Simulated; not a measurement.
All-electron atom: Md XIII in [Hg] 5f7 6p2.

All-electron calculation, scalar-relativistic Kohn-Sham, PBE, spin-polarised, spherical densities, point nucleus; open shells are filled with parallel spins first (spin-orbit coupling, left out, can overturn this in heavy ions). Program: a radial shooting solver on a logarithmic mesh with Libxc functionals.

Energy parts (hartree):
total: -35613.0215
kinetic: 44054.5248
electron-nucleus: -91453.3296
Hartree: 12339.0289
exchange-correlation: -553.2456

Orbitals (lengths in bohr, moments of r in powers of bohr; r(max) is where P^2 peaks):
| orbital | occ. | eigenvalue (hartree) | <1/r> | <r> | r(max) |
|---|---|---|---|---|---|
| 1s up | 1 | -5399.002 | 148.2 | 0.01176 | 0.006740 |
| 1s down | 1 | -5398.996 | 148.2 | 0.01176 | 0.006740 |
| 2s up | 1 | -1054.055 | 34.91 | 0.04938 | 0.04142 |
| 2s down | 1 | -1054.050 | 34.91 | 0.04938 | 0.04142 |
| 2p up | 3 | -842.1619 | 27.27 | 0.04751 | 0.03660 |
| 2p down | 3 | -842.1554 | 27.27 | 0.04751 | 0.03660 |
| 3s up | 1 | -279.7924 | 12.70 | 0.1278 | 0.1182 |
| 3s down | 1 | -279.7358 | 12.70 | 0.1278 | 0.1182 |
| 3p up | 3 | -222.2900 | 10.60 | 0.1346 | 0.1237 |
| 3p down | 3 | -222.2291 | 10.60 | 0.1346 | 0.1237 |
| 3d up | 5 | -180.0315 | 9.711 | 0.1231 | 0.1016 |
| 3d down | 5 | -179.9825 | 9.713 | 0.1231 | 0.1016 |
| 4s up | 1 | -80.87104 | 5.567 | 0.2742 | 0.2621 |
| 4s down | 1 | -80.83239 | 5.565 | 0.2742 | 0.2622 |
| 4p up | 3 | -62.18279 | 4.743 | 0.3001 | 0.2853 |
| 4p down | 3 | -62.14985 | 4.742 | 0.3001 | 0.2854 |
| 4d up | 5 | -46.07739 | 4.276 | 0.3100 | 0.2877 |
| 4d down | 5 | -46.04015 | 4.276 | 0.3099 | 0.2878 |
| 4f up | 7 | -29.91731 | 3.938 | 0.2991 | 0.2455 |
| 4f down | 7 | -29.86083 | 3.938 | 0.2989 | 0.2457 |
| 5s up | 1 | -24.79109 | 2.588 | 0.5532 | 0.5318 |
| 5s down | 1 | -24.62145 | 2.598 | 0.5517 | 0.5308 |
| 5p up | 3 | -18.74466 | 2.196 | 0.6264 | 0.5965 |
| 5p down | 3 | -18.53520 | 2.206 | 0.6243 | 0.5952 |
| 5d up | 5 | -13.10794 | 1.875 | 0.7104 | 0.6605 |
| 5d down | 5 | -12.86757 | 1.885 | 0.7074 | 0.6583 |
| 6s up | 1 | -9.42238 | 1.234 | 1.096 | 1.056 |
| 6s down | 1 | -9.14829 | 1.228 | 1.101 | 1.056 |
| 5f up | 7 | -7.75005 | 1.482 | 0.8659 | 0.7603 |
| 6p up | 2 | -7.55796 | 1.047 | 1.264 | 1.217 |
| 5f down | 0 | -7.48343 | 1.489 | 0.8643 | 0.7555 |
| 6p down | 0 | -7.31390 | 1.033 | 1.277 | 1.223 |

The highest occupied level is 6p up at -205.66 eV. The density falls to 0.001 e/bohr^3 at r = 2.41 bohr.

Timing: the calculation behind this needed 0.43 s of wall time on one thread (processor not recorded).
